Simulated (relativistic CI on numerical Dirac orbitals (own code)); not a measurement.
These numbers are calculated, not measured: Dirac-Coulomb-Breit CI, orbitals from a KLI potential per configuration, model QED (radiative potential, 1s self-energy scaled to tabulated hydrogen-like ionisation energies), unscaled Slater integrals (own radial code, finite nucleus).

The strongest absorption lines from the ground level of an ion, among the configurations computed and to levels below about 76.3 eV (vacuum wavelength in Å, gf): 175.34 (0.62), 179.00 (0.51), 179.61 (1), 181.10 (0.77), 183.45 (1.6), 188.91 (1.7), 190.08 (0.88), 194.26 (0.55).

Problem. Which ion is it?
A. Fr¹²⁺
B. Tl⁶⁺
C. At¹⁰⁺
D. At¹²⁺

Solution. C. At¹⁰⁺ has 75 electrons and the ground level 5s2.5p6.5d7 4F_9/2; the strongest line goes to 5s2.5p6.5d6.6p 4G°_11/2. The pattern of lines fixes the number of electrons, and along that sequence the line energies rise steadily with the charge (about as its square where n changes within one kind of shell, about linearly where n is kept but much faster in heavy ions where fine structure, which grows about as Z⁴, sets the gap, and irregularly where shells cross), which fixes Z. Configurations outside the model, such as inner-shell arrays, can give stronger lines. At this charge energies of transitions that change n are usually good to better than 1 %, and those within a shell (Δn = 0) to a few per cent. Terms inside the open d or f shell come out 10 to 20 % too wide with unscaled integrals. Levels and lines within the n = 5 or 6 shells can be off by up to 10 % or somewhat more, and those that change n by about 2 %, since core polarisation is missing.

LS names give the leading component of a level, which can be under half, so a name can repeat, a term be missing and a line seem to break the LS rules.

Time and hardware: the calculation behind this took 3.7 s on one thread (processor not recorded).
